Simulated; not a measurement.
`CC(N)[SiH2]F`. The species carries charge 0 and has multiplicity 1. The geometry is a stationary point of PBE0-D4/def2-TZVP. It is one conformer, not always the lowest.

```xyz
13

C     0.878    0.928   -0.839
C     0.061    0.414    0.334
N    -1.316    0.916    0.238
Si    0.111   -1.461    0.451
F    -0.863   -1.908    1.649
H     0.506    0.529   -1.788
H     1.930    0.645   -0.751
H     0.815    2.018   -0.891
H     0.488    0.826    1.256
H    -1.880    0.583    1.011
H    -1.756    0.584   -0.614
H    -0.432   -2.053   -0.802
H     1.457   -2.022    0.746
```

(1) What is the dipole moment at PBE/def2-TZVPP? (Estimate.)

(2) And with r2SCAN, B3LYP, ωB97M-V? (Estimate.)

(3) Give the Mulliken charges with PBE, B3LYP, r2SCAN in def2-TZVPP. (An estimate is asked.)

Results:

(1) Computed: 1.04 D, with components (0.50, 0.28, -0.87) D in this frame, pointing from negative to positive charge.

(2) Computed: r2SCAN 1.07 D, B3LYP 1.13 D, ωB97M-V 1.11 D.

(3) Computed: 
```tsv
atom	PBE	B3LYP	r2SCAN
C1	-0.28	-0.29	-0.18
C2	-0.01	-0.01	0.04
N3	-0.32	-0.33	-0.35
Si4	0.48	0.57	0.57
F5	-0.30	-0.34	-0.34
H6	0.08	0.08	0.05
H7	0.09	0.09	0.05
H8	0.09	0.10	0.06
H9	0.07	0.07	0.03
H10	0.15	0.13	0.14
H11	0.13	0.12	0.13
H12	-0.10	-0.10	-0.10
H13	-0.10	-0.10	-0.10
```

B3LYP here is the variant with VWN-RPA as its local correlation; programs differ in this.

Wall times of runs on this molecule (13 atoms): PBE0-D4/def2-TZVPP single point, 2.3 s; B97M-V/def2-TZVPP single point, 6 s; wB97M-V/def2-TZVPP single point, 8 s; PBE0-D4/def2-TZVP relaxation, 24 s; PBE0-D4/def2-TZVP vibrational analysis, 2.2 min. They ran on 4 threads of Intel Xeon Platinum 8488C. The hosts were shared with other jobs. The program was a development build.
